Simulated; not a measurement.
Reaction (redistribution): `[SH][GaH][SH]` + `[CH3][InH][CH2][SiH3]` → `[SiH3][CH2][GaH][SH]` + `[CH3][InH][SH]`

Gas-phase electronic energies from the program, PBE0-D4/def2-TZVP geometries. CCSD(T)/CBS is the MP2 limit (def2-TZVPP, def2-QZVPP) plus CCSD(T) − MP2 in def2-TZVPP, frozen cores. Functionals use def2-TZVPP. def2 core potentials past Kr. For Ga, In outer-core shells are correlated without core-valence functions, which leaves a few kJ/mol of doubt a bond. Scalar relativity is left out up to krypton. One conformer a species, not always the lowest.

```json
{"species": "`[SH][GaH][SH]`", "B2PLYP energy (Eh)": "-2722.51899"}
{"species": "`[CH3][InH][CH2][SiH3]`", "B2PLYP energy (Eh)": "-560.85007"}
{"species": "`[SiH3][CH2][GaH][SH]`", "B2PLYP energy (Eh)": "-2654.27187"}
{"species": "`[CH3][InH][SH]`", "B2PLYP energy (Eh)": "-629.10609"}
```

**Question.** Work out ΔE.

**Answer.** ΔE = (-2654.27187) + (-629.10609) − (-2722.51899) − (-560.85007) = -0.00890 Eh = -0.24 eV. CCSD(T)/CBS gives -0.25 eV.

Largest T1 diagnostic among the species: 0.013.

Wall-clock times of runs on species here (6 to 13 atoms): PBE0-D4/def2-TZVPP single point (4 runs), 2.6 to 4.2 s each on 2 to 4 threads; PBE0-D4/def2-TZVP vibrational analysis (2 runs), 99 s to 2 min each on 2 threads. They ran on Arm Neoverse V1 or Arm Neoverse V2 (where recorded). Some hosts were shared with other jobs. The program was a development build.
